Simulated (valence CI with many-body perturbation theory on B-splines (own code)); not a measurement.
**Level structure of Hs¹⁰³⁺**

Computed by relativistic CI+MBPT: three valence electrons over a frozen Dirac-Fock core [He], radial functions for each j: 11 s, 11 p, 10 d, 8 f, 5 g, 2 h, with the one-electron correlation potential Σ1 (screened to all orders), the two-electron term Σ2, the three-electron term Σ3, Breit, model QED; selected single and double excitations, second order for the rest, scaled by the run's own slope (own B-spline code, finite nucleus).

The last digits are not significant, and no measured levels were compared; by estimate large intervals hold to a few tenths of a per cent, small ones and those within an open d or f shell to about a per cent.

Levels 91 to 135 of 195, with energies above the lowest level, (2s^2 2p1/2) J=1/2. "Leading %" is the weight of the configuration and term that name the level; weights of strongly mixed levels are sums over their largest components and can fall short, so below about 35 % the name and the second component can differ from the true leading terms, or belong to a minority configuration. In the jj column 3d3/2^4 stands for four electrons in 3d with j = 3/2. Lifetimes count E1, E2, E3, M1 and M2 decay at the calculated energies, and are blank where another channel may lead or the interval is too uncertain; long ones can be off by a factor of two.

```tsv
No.	Configuration	Term	J	E (× 10³ cm⁻¹)	Leading %	Second component	Lifetime	Leading jj
91	2s.2p.4f	4F	7/2	315510	25	25 % 2s.2p.4f 4D	596 as	2s 2p1/2 4f7/2 (100 %)
92	2s.2p.4f	2G	9/2	315820	44	31 % 2s.2p.4f 4G	598 as	2s 2p1/2 4f7/2 (100 %)
93	2s.2p.4f	2F	7/2	315840	31	30 % 2s.2p.4f 4D	596 as	2s 2p1/2 4f7/2 (100 %)
94	2s.2p.4f	2D	5/2	315850	42	26 % 2s.2p.4f 2F	594 as	2s 2p1/2 4f7/2 (100 %)
95	2p2.4p	2P°	3/2	316760	37	18 % 2p2.4p 4D°	1.05 fs	2p1/2^2 4p3/2 (98 %)
96	2p2.4d	2D	3/2	316950	44	31 % 2p2.4d 4F	888 as	2p1/2^2 4d3/2 (98 %)
97	2p2.4d	2D	5/2	319020	38	17 % 2p2.4d 4D	311 as	2p1/2^2 4d5/2 (98 %)
98	2p2.4f	2F°	5/2	319080	43	28 % 2p2.4f 4G°	568 as	2p1/2^2 4f5/2 (98 %)
99	2p2.4f	2F°	7/2	320020	39	16 % 2p2.4f 2G°	594 as	2p1/2^2 4f7/2 (98 %)
100	2s.2p.3p	4D	7/2	326230	100		7.48 fs	2s 2p3/2 3p3/2 (100 %)
101	2s.2p.3p	2P	3/2	326400	55	32 % 2s.2p.3p 4S	785 as	2s 2p3/2 3p3/2 (100 %)
102	2s.2p.3p	4P	5/2	326650	54	42 % 2s.2p.3p 2D	879 as	2s 2p3/2 3p3/2 (100 %)
103	2s.2p.3p	2S	1/2	326740	47	39 % 2s.2p.3p 2P	481 as	2s 2p3/2 3p3/2 (100 %)
104	2s.2p.3d	4D°	5/2	327140	43	23 % 2s.2p.3d 2D°	108 as	2s 2p3/2 3d3/2 (100 %)
105	2s.2p.3d	2F°	7/2	327220	50	42 % 2s.2p.3d 4F°	112 as	2s 2p3/2 3d3/2 (100 %)
106	2s.2p.3d	4D°	3/2	327250	43	39 % 2s.2p.3d 4P°	99.8 as	2s 2p3/2 3d3/2 (100 %)
107	2s.2p.3d	4P°	1/2	327370	80	17 % 2s.2p.3d 4D°	110 as	2s 2p3/2 3d3/2 (100 %)
108	2s.2p.3p	2D	5/2	327630	70	17 % 2s.2p.3p 4D	569 as	2s 2p3/2 3p3/2 (100 %)
109	2s.2p.3p	2P	3/2	327900	56	29 % 2s.2p.3p 2D	611 as	2s 2p3/2 3p3/2 (100 %)
110	2s.2p.3p	2S	1/2	327960	58	20 % 2s.2p.3p 2P	1.13 fs	2s 2p3/2 3p3/2 (100 %)
111	2s.2p.3d	2D°	3/2	328450	61	13 % 2s.2p.3d 4F°	94.4 as	2s 2p3/2 3d3/2 (99 %)
112	2s.2p.3d	2F°	5/2	328480	68	17 % 2s.2p.3d 4F°	103 as	2s 2p3/2 3d3/2 (100 %)
113	2s.2p.3d	2P°	1/2	328630	72	23 % 2s.2p.3d 4D°	93.3 as	2s 2p3/2 3d3/2 (100 %)
114	2p2.3p	4D°	5/2	330160	50	36 % 2p2.3p 4P°	503 as	2p1/2 2p3/2 3p3/2 (100 %)
115	2p2.3p	2P°	1/2	330200	38	29 % 2p2.3p 4P°	519 as	2p1/2 2p3/2 3p3/2 (100 %)
116	2p2.3p	2F°	7/2	330210	66	34 % 2p2.3p 4D°	544 as	2p1/2 2p3/2 3p3/2 (100 %)
117	2p2.3p	2D°	3/2	330220	51	21 % 2p2.3p 2P°	554 as	2p1/2 2p3/2 3p3/2 (99 %)
118	2p2.3p	4S°	3/2	330610	36	29 % 2p2.3p 2D°	497 as	2p1/2 2p3/2 3p3/2 (100 %)
119	2p2.3p	2D°	5/2	330640	68	14 % 2p2.3p 2F°	530 as	2p1/2 2p3/2 3p3/2 (99 %)
120	2p2.3d	4F	5/2	330890	47	43 % 2p2.3d 2F	601 as	2p1/2 2p3/2 3d3/2 (100 %)
121	2p2.3d	4F	3/2	330930	43	25 % 2p2.3d 2P	253 as	2p1/2 2p3/2 3d3/2 (100 %)
122	2p2.3d	2G	7/2	331000	59	25 % 2p2.3d 2F	842 as	2p1/2 2p3/2 3d3/2 (100 %)
123	2p2.3p	2P°	1/2	331030	87	8 % 2p2.3p 4D°	524 as	2p1/2 2p3/2 3p3/2 (99 %)
124	2p2.3d	4D	1/2	331060	74	16 % 2p2.3d 2P	328 as	2p1/2 2p3/2 3d3/2 (100 %)
125	2p2.3d	2D	5/2	331170	39	26 % 2p2.3d 2F	83.3 as	2p1/2 2p3/2 3d3/2 (100 %)
126	2p2.3d	2D	3/2	331220	48	19 % 2p2.3d 2P	87.0 as	2p1/2 2p3/2 3d3/2 (100 %)
127	2p2.3d	2P	1/2	331380	40	27 % 2p2.3d 4P	86.9 as	2p1/2 2p3/2 3d3/2 (100 %)
128	2s.2p.3d	4F°	9/2	331690	100		115 fs	2s 2p3/2 3d5/2 (100 %)
129	2s.2p.3d	2D°	5/2	332020	41	33 % 2s.2p.3d 4P°	146 as	2s 2p3/2 3d5/2 (100 %)
130	2s.2p.3d	4D°	7/2	332050	57	34 % 2s.2p.3d 2F°	97.5 as	2s 2p3/2 3d5/2 (100 %)
131	2s.2p.3d	2D°	3/2	332190	39	34 % 2s.2p.3d 2P°	150 as	2s 2p3/2 3d5/2 (99 %)
132	2s.2p.3d	2P°	1/2	332450	81	10 % 2s.2p.3d 4D°	120 as	2s 2p3/2 3d5/2 (99 %)
133	2s.2p.3d	2F°	7/2	333130	72	15 % 2s.2p.3d 4F°	329 as	2s 2p3/2 3d5/2 (100 %)
134	2s2.5s	2S	1/2	333310	98		1.22 fs	2s^2 5s (98 %)
135	2s.2p.3d	2D°	5/2	333330	62	17 % 2s.2p.3d 2F°	86.3 as	2s 2p3/2 3d5/2 (100 %)
```

The run behind this took 88 s of wall time on one thread of Arm Neoverse V1. The host was shared with other jobs.
